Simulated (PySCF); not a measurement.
Geometry (Å), atoms numbered from 1 in this order:
```xyz
9

O     3.0275    0.6978   -0.0663
C     2.3664   -0.3279   -0.2604
O     2.6734   -1.4800   -0.5847
C     0.8652   -0.1282   -0.0605
C    -0.3330    0.0364    0.0986
C    -1.7509    0.2402    0.2704
F    -2.0665    0.6983    1.4977
F    -2.2534    1.1322   -0.6048
F    -2.4729   -0.8862    0.1030
```

Total charge -1.

Geometry: PBE0-D3(BJ)/def2-SVP; GIAO shifts from PySCF, gas phase, non-relativistic, averaged over equivalent atoms.

At PBE0/pcSseg-1 (153 basis functions, 14 s wall time on 1 thread of an Arm Neoverse V1, shared host):
```json
{"atoms": "O1/O3", "δ (ppm)": "373.4"}
{"atoms": "C2", "δ (ppm)": "152.5"}
{"atoms": "C6", "δ (ppm)": "122.7"}
{"atoms": "C4", "δ (ppm)": "101.9"}
{"atoms": "C5", "δ (ppm)": "54.6"}
{"atoms": "F7/F8/F9", "δ (ppm)": "-59.4"}
```

Shifts are taken against calculated references (same method and geometry level): ¹⁷O (334.56 ppm) vs H2O; ¹³C (184.41 ppm) vs TMS; CFCl3 for ¹⁹F (177.25 ppm).

**Question.** Predict the values at WP04/pcSseg-2 on the same geometry.

**Answer.** 
```tsv
atoms	δ at WP04/pcSseg-2	change
O1/O3	355.4	-18.0
C2	156.5	+4.0
C6	131.0	+8.3
C4	100.7	-1.2
C5	51.1	-3.5
F7/F8/F9	-53.5	+5.9
```

δ = σ(ref) − σ, references computed at the same level: ¹⁷O (σ = 314.06 ppm) vs H2O; TMS for ¹³C (σ = 172.10 ppm); CFCl3 for ¹⁹F (σ = 177.34 ppm).

The largest change is at O1/O3 (carboxylate oxygen). Cost: 324 basis functions, 50 s wall time on 1 thread of an Arm Neoverse V1, shared host. The order of the carbon signals is the same at both levels.

Unscaled 19F shifts against computed CFCl3 carry errors that often reach 10 to 50 ppm. Unscaled 17O shifts of doubly bonded oxygen tend to come out too high, by tens of ppm or more. Experimental scales use liquid or dissolved standards, which lie at an offset from isolated H2O (liquid H2O: subtract about 36 ppm).
